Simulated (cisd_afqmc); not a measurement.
Input (AFQMC/CISD/cc-pV(T+d)Z; cisd_afqmc is a phaseless AFQMC code with CISD trial states that reads the integrals written by the unnamed code): A basis named .json is the Basis Set Exchange file of that set.

Unnamed-code input:
```python
import cisd_afqmc

open("ham.yaml", "w").write("""\
crystal:
  periodic: [false, false, false]
  atoms:
    - {symbol: Si, position_ang: [0.58337059, -0.38470294, 0.75923824]}
    - {symbol: S, position_ang: [-0.60792941, 0.35449706, -0.86146176]}
    - {symbol: H, position_ang: [1.64937059, 0.58399706, 1.14093824]}
    - {symbol: H, position_ang: [1.19867059, -1.64040294, 0.25323824]}
    - {symbol: H, position_ang: [-0.24732941, -0.67650294, 1.96143824]}
    - {symbol: H, position_ang: [-1.04102941, 1.44679706, -0.20156176]}
basis:
  gaussian:
    orbitals: cc-pV_T+d_Z.json
magnetization: {spin_polarized: false}
correlation: {method: ccsd, electrons: outside_noble_gas, hamiltonian_folder: ham}
""")
rep = cisd_afqmc.dft("ham.yaml")
e_ccsd = rep["correlation"]["coupled_cluster"]["energy"]["hartree"]
out = cisd_afqmc.run("ham", e_ccsd, trial="CISD", walkers=1000, populations=1, threads=12, dt=0.005, steps=40, early=24, settle=10, least=100,
    cut=5e-5, rank_cut=2e-4, target=0.0004, seconds=1000, seed=4, memory=62639, gpu=True)
```

Output:

```
orbitals 124, occupied [7], factors 650 of 764, rank of the doubles 258 of 819
E(HF) = -688.850859
E(CCSD) on the cut factors = -689.203486, shift to the whole factors -0.000014
Energy of the trial state on the determinant = -689.203437
  tau behind 7.2 of longer steps, mean of the populations' last blocks
   2.0  -689.21914
   4.0  -689.21859
   6.0  -689.21786
   8.0  -689.21879
  10.0  -689.21713
  12.0  -689.21820
  14.0  -689.21825
  16.0  -689.21866
  18.0  -689.21884
  20.0  -689.21882
  22.0  -689.21752
blocks 100 (0 outliers left out), error by blocks joined: 1: 0.00011, 2: 0.00015, 4: 0.00019, 8: 0.00019
E(AFQMC/CISD) = -689.21827 +/- 0.00019
```
